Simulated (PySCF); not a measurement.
All of these have the formula C4H8FNSi2. Theory: TDDFT wB97X-D/def2-SVPD, vertical, gas phase, core orbitals frozen in the response (PySCF). Geometries: PBE0-D3(BJ)/def2-SVP; one conformer of each isolated species.

A. `C#C[Si@@H]1C[C@@H](F)[SiH2]N1`
B. `C(#N)[C@H]1[C@@H](F)[SiH2][SiH2]C1`
C. `N#C[Si@H]1[C@@H](CC[SiH2]1)F`

Lowest singlet levels (six at most, fewer where fewer were computed) with oscillator strengths:

1. 202 nm (f 0.010); 193 nm (f 0.088); 178 nm (f 0.135); 176 nm (f 0.028); 169 nm (f 0.009); 166 nm (f 0.138)
2. 209 nm (f 0.000); 201 nm (f 0.007); 198 nm (f 0.001); 193 nm (f 0.013); 175 nm (f 0.007); 169 nm (f 0.020)
3. 187 nm (f 0.022); 184 nm (f 0.061); 165 nm (f 0.007); 163 nm (f 0.228); 160 nm (f 0.024); 160 nm (f 0.036)

Problem. Which spectrum belongs to which structure?

Solution. 1 = C, 2 = A, 3 = B.
- A: S1 at 5.94 eV, HOMO-1→LUMO (43%), HOMO-3→LUMO+1 (12%), HOMO-3→LUMO (9%); Löwdin shares by element: HOMO nitrogen 48%, silicon 13% or more, hydrogen 8% or more, carbon 6% or more (atoms not listed hold the other 25%); LUMO carbon 38% or more, silicon 27% (atoms not listed hold the other 34%); HOMO -9.54 and LUMO 1.19 eV.
- B: S1 at 6.62 eV, HOMO→LUMO+1 (52%), HOMO→LUMO (42%); Löwdin shares by element: HOMO silicon 57%, carbon 21% or more (atoms not listed hold the other 22%); LUMO silicon 46%, carbon 12% or more (atoms not listed hold the other 42%); HOMO -10.06 and LUMO 1.11 eV.
- C: S1 at 6.13 eV, HOMO→LUMO (51%), HOMO→LUMO+1 (38%); Löwdin shares by element: HOMO silicon 46%, carbon 22% or more (atoms not listed hold the other 32%); LUMO silicon 36%, carbon 20% or more, nitrogen 19% (atoms not listed hold the other 25%); HOMO -9.85 and LUMO 0.85 eV.

Timing: 3 timed runs behind this (TDDFT wB97X-D/def2-SVPD; inputs of 16 atoms) took 39 to 88 s of wall time each, on one thread of Intel Xeon Platinum 8488C (where recorded). Some hosts were shared with other jobs, which can slow a run.
